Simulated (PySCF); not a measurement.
Ions at one geometry of [LrH2]+

PySCF 2.14.0, RKS PBE0, Lr Stuttgart RSC 1997 with ECP60, H def2-SVP; non-relativistic Hamiltonian with scalar-relativistic core potentials where named; density fitting; no spin-orbit coupling; singlets restricted, open shells unrestricted. The geometry is relaxed for charge +1, singlet, vacuum:

```xyz
3

Lr    0.0000    0.0000   -0.2103
H     1.4398    0.0000    0.9750
H    -1.4398    0.0000    0.9750
```

Energies count from the relaxed state; an electron taken off or put on is at rest in vacuum. Charges and spins are Mulliken's.

| state | energy (eV) | spin squared | charge on Lr1 (e) | spin on Lr1 (e) | dipole about the centre of mass (D) |
| --- | --- | --- | --- | --- | --- |
| charge +1, singlet, vacuum | 0.00 | 0.00 | 1.23 | 0.00 | 3.79 |
| charge 0, doublet, vacuum | -6.32 | 0.75 | 0.40 | 0.85 | 2.63 |

Question: What does the state charge +2, doublet, vacuum give?

Answer: energy (eV) 15.57, spin squared 0.78, charge on Lr1 (e) 1.78, spin on Lr1 (e) 0.11, dipole about the centre of mass (D) 0.61.

With an electron taken off (doublet) the charges change, summed by element, by Lr +0.56 e, H +0.44 e. The vertical ionisation energy is 15.57 eV, against −ε(HOMO) = 13.03 eV of the relaxed state. The level lies 2.5 eV too high, as is usual for semilocal functionals and global hybrids, which keep a self-interaction error.

With an electron put on (doublet) the charges change, summed by element, by Lr -0.83 e, H -0.17 e. The vertical electron affinity is 6.32 eV, against −ε(LUMO) = 8.19 eV of the relaxed state.

Open shells may have lower solutions than those found.

No other spin state of this charge was computed.

Time and hardware: 4 timed runs behind this (inputs of 3 atoms) needed 1.4 to 14 s of wall time each, on 2 threads of Intel Xeon 6975P-C (Granite Rapids). The hosts were shared, so the times are rough.
